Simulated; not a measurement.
At5+, 80 electrons, occupied as [Hg]. Calculated with a radial shooting solver on a logarithmic mesh with Libxc functionals: scalar-relativistic Kohn-Sham, LDA (Slater exchange, Perdew-Wang correlation), spin-polarised, spherical densities, point nucleus.

Normalised radial functions P(r) = r R(r), r in bohr:

```
   r/bohr * 5s, o 6s (the largest magnitude, 1.37, reaches the edge; | marks zero, & curves that meet)
0.0009107                             |o*
  0.00106                             |o*
 0.001224                             |o*
 0.001414                             |o *
 0.001633                             |o *
 0.001886                             |o *
 0.002178                             | o *
 0.002515                             | o *
 0.002928                             | o *
 0.003382                             | o *
 0.003906                             | o  *
 0.004511                             | o  *
 0.005209                             | o  *
 0.006016                             | o  *
 0.006948                             | o  *
 0.008088                             | o  *
 0.009341                             | o *
  0.01079                             | o *
  0.01246                             |o *
  0.01439                             |o*
  0.01662                             o*
  0.01919                            *o
  0.02234                          * o|
   0.0258                         * o |
   0.0298                       *  o  |
  0.03441                      *   o  |
  0.03974                     *    o  |
   0.0459                      *   o  |
  0.05301                       *  o  |
  0.06171                         *  o|
  0.07127                             &
   0.0823                             | o *
  0.09505                             |  o   *
   0.1098                             |   o     *
   0.1268                             |    o     *
   0.1464                             |   o    *
   0.1704                             |o  *
   0.1968                          * o|
   0.2273                   *     o   |
   0.2625               *       o     |
   0.3032              *        o     |
   0.3502                 *       o   |
   0.4044                         *   o
   0.4708                             |   o  *
   0.5437                             |       o        *
   0.6279                             |         o             *
   0.7252                             |       o                  *
   0.8375                             |   o                    *
   0.9672                           o |                    *
    1.117                    o        |              *
      1.3               o             |        *
    1.502           o                 |    *
    1.734           o                 | *
    2.003             o               |*
    2.313                 o           *
    2.672                     o       *
    3.085                        o    *
    3.592                           o *
    4.148                            o*
    4.791                             &
    5.533                             &
```

5s: eigenvalue -241.71 eV, 4 radial nodes at r = 0.0176, 0.0716, 0.185, 0.425 bohr, <r> = 0.787 bohr, 90 % of the charge inside 1.12 bohr. 6s: eigenvalue -69.486 eV, 5 radial nodes at r = 0.0176, 0.0714, 0.184, 0.410, 0.924 bohr, <r> = 1.77 bohr, 90 % of the charge inside 2.50 bohr.

Run time: the calculation behind this took 0.32 s on one thread (processor not recorded).
